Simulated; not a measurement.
Initial-state core-level shifts of neutral hassium when its valence configuration changes from [Rn] 5f14 6d6 7s2. All-electron calculation, scalar-relativistic Kohn-Sham, PBE, spin-unpolarised, spherical densities, point nucleus. Program: a radial shooting solver on a logarithmic mesh with Libxc functionals. Shifts are changes of the shell-averaged eigenvalues in eV (positive: less bound).

valence,2p,3s,4p,5s
5f13 6d7 7s2,-7.751,-8.408,-8.146,-7.718
5f14 6d6.5 7s1.5,+0.698,+0.688,+0.683,+0.681
5f13.5 6d6 7s2 7p0.5,-5.827,-6.142,-6.012,-5.805
5f13.5 6d6.5 7s2,-3.851,-4.173,-4.048,-3.843
5f13 6d7.5 7s1.5,-6.970,-7.638,-7.382,-6.958
5f13 6d6 7s2 7p1,-11.774,-12.414,-12.141,-11.705
5f14 6d5 7s2 7p1,-3.808,-3.793,-3.784,-3.779
5f12.5 6d7 7s2 7p0.5,-13.794,-14.790,-14.374,-13.701
5f14 6d6 7s1 7p1,-2.209,-2.218,-2.225,-2.226

Time and hardware: 10 timed runs behind this took 0.21 to 0.26 s of wall time each (median 0.21 s), on one thread (processor not recorded).
